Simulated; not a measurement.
Al(NMe3)Et3 (C₉H₂₄AlN), relaxed as a singlet with RKS PBE-D4/def2-SVP, starting from the GFN2-xTB geometry. Force threshold 0.03 eV/Å.

Start:

```xyz
35

Al    0.291    0.226   -0.153
N    -1.368   -0.360    1.028
C    -2.019    0.824    1.566
C    -2.305   -1.112    0.209
C    -0.871   -1.193    2.111
H    -2.908    0.565    2.150
H    -2.305    1.476    0.742
H    -1.318    1.364    2.199
H    -2.702   -0.463   -0.568
H    -1.779   -1.934   -0.270
H    -3.135   -1.508    0.806
H    -0.420   -2.090    1.694
H    -0.102   -0.647    2.654
H    -1.671   -1.479    2.803
C    -0.624    0.952   -1.805
C     0.438    1.652   -2.669
H    -1.433    1.679   -1.635
H    -1.079    0.167   -2.427
H     0.023    2.037   -3.602
H     0.881    2.487   -2.127
H     1.241    0.958   -2.917
C     1.380   -1.458   -0.439
C     0.801   -2.705   -1.126
H     1.900   -1.785    0.474
H     2.197   -1.095   -1.085
H     1.589   -3.407   -1.406
H     0.110   -3.238   -0.472
H     0.263   -2.430   -2.032
C     1.194    1.595    1.035
C     2.674    1.711    0.639
H     1.165    1.419    2.122
H     0.741    2.591    0.904
H     3.191    2.488    1.207
H     3.191    0.767    0.811
H     2.769    1.948   -0.420
```

(1) Estimate the energy that the relaxation releases and the steps that it takes.

(2) Does the start keep its bonding?

(3) Predict the relaxed structure.

## Answers

(1) 0.25 eV, in 7 steps; 41 s on 4 threads of Arm Neoverse V1 on a shared host. The force fell under the threshold at step 5, but the optimiser went on. No frequencies were taken in this run, so the end may be a saddle point.

(2) By distances, no bond broke or formed. The bond that changes most is N2–C4, from 1.45 to 1.48 Å (atoms count from 1).

(3) 
Cartesian coordinates in Å:
```
Al 0.317 0.201 -0.157
N -1.360 -0.377 1.031
C -2.004 0.843 1.562
C -2.320 -1.128 0.192
C -0.881 -1.226 2.142
H -2.904 0.586 2.165
H -2.306 1.496 0.721
H -1.287 1.397 2.196
H -2.671 -0.483 -0.634
H -1.821 -2.013 -0.242
H -3.196 -1.460 0.795
H -0.405 -2.136 1.734
H -0.127 -0.671 2.732
H -1.723 -1.520 2.810
C -0.560 0.918 -1.815
C 0.441 1.677 -2.706
H -1.410 1.597 -1.566
H -1.017 0.088 -2.404
H -0.009 2.071 -3.645
H 0.884 2.548 -2.177
H 1.292 1.030 -3.012
C 1.389 -1.474 -0.417
C 0.760 -2.689 -1.115
H 1.867 -1.787 0.541
H 2.250 -1.117 -1.033
H 1.495 -3.480 -1.384
H -0.003 -3.192 -0.479
H 0.241 -2.404 -2.056
C 1.226 1.555 1.018
C 2.694 1.801 0.619
H 1.196 1.241 2.090
H 0.670 2.521 0.987
H 3.207 2.554 1.258
H 3.297 0.869 0.678
H 2.782 2.163 -0.428
```
Bond lengths: 3 × C–C 1.54 Å; 3 × Al–C 2.01 Å; 3 × C–N 1.48 Å; 1 × Al–N 2.14 Å; 24 × C–H 1.11 to 1.12 Å.
